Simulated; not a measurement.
Values are calculated unless marked as measured or tabulated.
Exchange energies: the exact (Fock) value of the Kohn-Sham orbitals and density-functional approximations, in hartree. Species: Yb [Xe] 4f14 6s2; Be3+ 1s1; Tc+ [Kr] 4d5 5s1; Cs4+ [Kr] 4d10 5s2 5p3. Code: a radial shooting solver on a logarithmic mesh with Libxc functionals. Model: non-relativistic Kohn-Sham, PBE, spin-polarised, spherical densities, point nucleus. Every spin shell is full or empty, so the densities are truly spherical. Functionals are evaluated on that one density, not self-consistently.

| functional | Yb | Be3+ | Tc+ | Cs4+ |
|---|---|---|---|---|
| exact | -275.800 | -1.24382 | -124.213 | -182.902 |
| LDA | -265.34 | -1.0674 | -117.81 | -174.30 |
| B88 | -276.76 | -1.2342 | -124.27 | -182.93 |
| revPBE | -275.86 | -1.2373 | -123.89 | -182.36 |
| OPTX | -281.31 | -1.2373 | -125.55 | -185.33 |
| WC | -274.73 | -1.1947 | -123.09 | -181.37 |
| AM05 | -265.96 | -1.1074 | -118.28 | -174.87 |
| SOGGA | -271.27 | -1.1633 | -121.24 | -178.84 |
| APBE | -277.34 | -1.2383 | -124.66 | -183.42 |
| TPSS | -275.45 | -1.2445 | -123.96 | -182.30 |
| revTPSS | -274.01 | -1.2444 | -123.13 | -181.19 |
| TASK | -270.87 | -1.2445 | -121.35 | -178.89 |

Time and hardware: 4 timed runs behind this took 0.06 to 0.29 s of wall time each, on one thread (processor not recorded).
